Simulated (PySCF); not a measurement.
Compound: C₄H₁₂AlN.
SMILES: `[NH3+][AlH2-][CH]1CCC1`

Torsions of this conformer, `[NH3+:1][AlH2-:2][CH:3]1[CH2:4][CH2:5][CH2:6]1`: N1–Al2–C3–C4 -132°.

The closed-shell ground state was solved at several levels (PySCF, density fitting, gas phase, non-relativistic). Geometry: PBE0-D3(BJ)/def2-SVP, one conformer, isolated molecule.

```json
{"level": "wB97X-D/def2-SVPD", "basis functions": "220", "total energy (Eh)": "-456.5274", "HOMO (eV)": "-8.35", "LUMO (eV)": "1.13", "gap (eV)": "9.48", "dipole (D)": "5.43"}
{"level": "KT3/pcSseg-1", "basis functions": "169", "total energy (Eh)": "-462.2311", "HOMO (eV)": "-5.41", "LUMO (eV)": "-1.07", "gap (eV)": "4.34", "dipole (D)": "5.43"}
```

**Question.** What might PBE0/pcSseg-1 (169 basis functions) give for the same quantities?

**Answer.** Total energy -456.4023 Eh, HOMO -6.51 eV, LUMO -0.05 eV, gap 6.46 eV, dipole 5.58 D.

**Question.** Over all these levels, which gives the widest orbital gap and which the narrowest?

**Answer.** wB97X-D/def2-SVPD (range-separated hybrid) has the widest, 9.48 eV, and KT3/pcSseg-1 (GGA) the narrowest, 4.34 eV. Functional and basis both differ between the two, so the spread mixes both effects.

**Question.** How far do the dipole and the HOMO energy spread over the levels?

**Answer.** The dipole runs from 5.43 to 5.58 D (mean 5.48 D) and the HOMO from -8.35 to -5.41 eV.

The pairwise dispersion term of wB97X-D wasn't added to the energies; at a given geometry it leaves orbitals and properties as they are.

Wall-clock times with 18 atoms in the input: PBE0/pcSseg-1 NMR shielding, 32 s; KT3/pcSseg-1 NMR shielding, 43 s; TDDFT wB97X-D/def2-SVPD, 53 s. They ran on one thread (processor not recorded). Each time covers all that its run computed.
